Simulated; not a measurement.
Calculated with an electronic-structure code (gas phase, PBE0-D4/def2-TZVP geometries, no zero-point term in ΔE). CCSD(T)/CBS adds triple-zeta CCSD(T) − MP2 to the extrapolated MP2 energy (def2 sets, frozen cores). Functionals use def2-TZVPP. One conformer a species, not always the lowest.

Consider the ligand exchange at the Si–C bond: `C[N]1[AlH][CH]1[SiH3]` + `C[SiH2]N` → `C[SiH2]N[SiH3]` + `C[N]1[CH2][AlH]1`.

```
             level  ΔE (kJ/mol)
            PBE-D4        -42.8
         revPBE-D4        -43.6
        r2SCANh-D4        -49.8
              PBE0        -47.5
     CCSD/def2-SVP        -54.9
    MP2/def2-TZVPP        -52.2
SCS-MP2/def2-QZVPP        -54.8
      HF/CBS(def2)        -65.3
```

(1) What does CCSD(T)/CBS give? (Estimate.)

Largest T1 diagnostic among the species: 0.015.

Results:

(1) The program gave: -50.6 kJ/mol. The listed levels differ from it by 7.8, 7.0, 0.8, 3.1, -4.3, -1.6, -4.2, -14.7 kJ/mol.

From PBE to PBE0 (25 % exact exchange), in def2-TZVPP and without D4, ΔE moves by −3.5 kJ/mol. Leaving LDA and LC-ωPBE aside and taking each functional with its dispersion term where it has one, the values, not all of them listed here, spread over 13.3 kJ/mol, from BHLYP-D4 to PBE-D4.

CCSD(T)/CBS has its own doubt, a few kJ/mol and more with outer-core shells, so smaller differences from it don't rank the levels.

Wall-clock times of runs on species here (10 to 13 atoms): revPBE-D4/def2-TZVPP single point (4 runs), 1.4 to 3.2 s each; PBE0-D4/def2-TZVP vibrational analysis (4 runs), 96 s to 4.5 min each. They ran on 2 to 4 threads of Arm Neoverse V2 or Intel Xeon Platinum 8488C (where recorded). Some hosts were shared, and the program was a development build.
